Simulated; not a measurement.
Level of theory: r2SCAN/cc-pVTZ // PBE0-D3(BJ)/def2-TZVP run with an electronic-structure code.

Input:
```yaml
crystal:
  periodic: [false, false, false]
  atoms:
    - { symbol: B, position_ang: [-0.547074, -0.034881, 0.004787] }
    - { symbol: C, position_ang: [0.927485, -0.289611, -0.004675] }
    - { symbol: H, position_ang: [-1.325656, -0.94318, 0.020598] }
    - { symbol: H, position_ang: [-0.960041, 1.093623, -0.003452] }
    - { symbol: H, position_ang: [1.905286, 0.174048, -0.017258] }
basis:
  gaussian: { orbitals: cc-pVTZ }
hamiltonian:
  xc: r2scan
magnetization:
  spin_polarized: true
  initial_magnetization: 2
```

Output:

```
WARN dft: RAYON_NUM_THREADS=2 ignored (pool sized by the plan → 2); use --threads N
Functional definition: r2SCAN
556 factors; their error is unknown
mean field evaluation 1: about -1755.2603 eV, gradient 1.9e1 eV
mean field evaluation 2: about -1755.8616 eV, gradient 1.7e1 eV
mean field evaluation 4: about -1757.4777 eV, gradient 1.4e0 eV
mean field evaluation 8: about -1757.4778 eV, gradient 3.3e-2 eV
mean field -1757.47784986 eV, -64.5861197210 hartree, gradient 3.9e-5 eV, S^2 2.009899; 0 other end points of the search recorded, 0 dependent functions left out
reference -1757.47786108 eV, -64.5861201333 hartree; 8, 6 occupied and 94, 96 virtual orbitals, 556 factors
Total energy: -1757.47786108 eV, -64.5861201333 hartree
```
